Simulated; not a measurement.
Nd, configuration [Xe] 4f5 6p1 (not the ground configuration).

Method: scalar-relativistic Kohn-Sham, SCAN, spin-polarised, spherical densities, finite nucleus; open shells are filled with parallel spins first (spin-orbit coupling, left out, can overturn this in heavy ions); meta-GGA in the generalised Kohn-Sham scheme; Fermi nuclear charge, rms radius 4.9123 fm; computed with a radial shooting solver on a logarithmic mesh with Libxc functionals.

Energy parts (eV):
part                      energy
total                 -261910.35
kinetic                278740.15
electron-nucleus      -636271.70
Hartree                101705.87
exchange-correlation    -6084.67

Orbitals (lengths in bohr, moments of r in powers of bohr; <r^-3> diverges for s and p1/2):
| orbital | occ. | eigenvalue (eV) | <r^2> | <r^-3> |
|---|---|---|---|---|
| 1s up | 1 | -43462.73 | 0.0007601 | - |
| 1s down | 1 | -43462.72 | 0.0007601 | - |
| 2s up | 1 | -7046.978 | 0.01202 | - |
| 2s down | 1 | -7046.947 | 0.01202 | - |
| 2p up | 3 | -6295.142 | 0.009625 | 9020 |
| 2p down | 3 | -6295.122 | 0.009624 | 9020 |
| 3s up | 1 | -1534.493 | 0.08078 | - |
| 3s down | 1 | -1533.105 | 0.08067 | - |
| 3p up | 3 | -1295.562 | 0.08096 | 1840 |
| 3p down | 3 | -1294.133 | 0.08083 | 1843 |
| 3d up | 5 | -964.6017 | 0.06890 | 250.2 |
| 3d down | 5 | -963.4320 | 0.06873 | 250.7 |
| 4s up | 1 | -306.6245 | 0.4169 | - |
| 4s down | 1 | -302.8927 | 0.4167 | - |
| 4p up | 3 | -228.0874 | 0.4716 | 395.3 |
| 4p down | 3 | -224.2422 | 0.4713 | 395.2 |
| 4d up | 5 | -116.3717 | 0.5849 | 44.42 |
| 4d down | 5 | -112.2705 | 0.5858 | 44.44 |
| 4f up | 5 | -0.0201 | 7.165 | 4.244 |
| 5s up | 1 | -39.9133 | 2.469 | - |
| 5s down | 1 | -38.2965 | 2.591 | - |
| 5p up | 3 | -21.4665 | 3.523 | 51.14 |
| 5p down | 3 | -20.2111 | 3.620 | 47.96 |
| 6p up | 1 | -1.7690 | 47.04 | 2.567 |

The highest occupied level is 4f up at -0.020 eV. Summed over all electrons, <r^2> = 120.3 bohr^2, which gives a Langevin (diamagnetic) susceptibility term of -95.3 x 10^-6 cm^3/mol. The electron density at the nucleus is 4.722e+05 e/bohr^3 (large components only). The density falls to 0.001 e/bohr^3 at r = 4.56 bohr. The spin density at the nucleus is 6.37 e/bohr^3 (1s 0.03, 2s -0.45, 3s -8.39, 4s 0.69, 5s 14.49).

Time and hardware: the run behind this took 0.56 s (wall time) on one thread (processor not recorded).
